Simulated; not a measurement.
The numbers below are computed, except where a source is named.
Correlation energies from several functionals, in hartree. Species: Bh [Rn] 5f14 6d5 7s2; Sr+ [Kr] 5s1; C2+ [He] 2s2; As [Ar] 3d10 4s2 4p3; Al2+ [Ne] 3s1. Code: a radial shooting solver on a logarithmic mesh with Libxc functionals. Model: non-relativistic Kohn-Sham, PBE, spin-polarised, spherical densities, point nucleus. Every spin shell is full or empty, so the densities are truly spherical. Functionals are evaluated on that one density, not self-consistently.

functional       Bh      Sr+        C2+       As      Al2+
PW92        -11.543  -3.4029   -0.27400  -2.9270  -0.87709
PZ          -11.554  -3.4008   -0.27374  -2.9214  -0.87394
Wigner      -5.7123  -1.9392   -0.19954  -1.6709  -0.54273
Chachiyo    -11.424  -3.3552   -0.26815  -2.8820  -0.86134
PBEsol      -7.7625  -2.0856   -0.11808  -1.7847  -0.46412
LYP         -5.9078  -1.8086   -0.11461  -1.5567  -0.44315
P86         -7.8097  -2.0802   -0.10780  -1.7725  -0.44106
OP (B88)    -5.8187  -1.7459   -0.12166  -1.4963  -0.43152
TPSS        -6.9725  -1.8270  -0.097704  -1.5608  -0.39370
SCAN        -7.0509  -1.8265  -0.096257  -1.5690  -0.38998
Tao-Mo      -6.8544  -1.7465  -0.074511  -1.4861  -0.35446

Timing: 5 timed runs behind this took 0.14 to 0.57 s of wall time each (median 0.31 s), on one thread (processor not recorded).
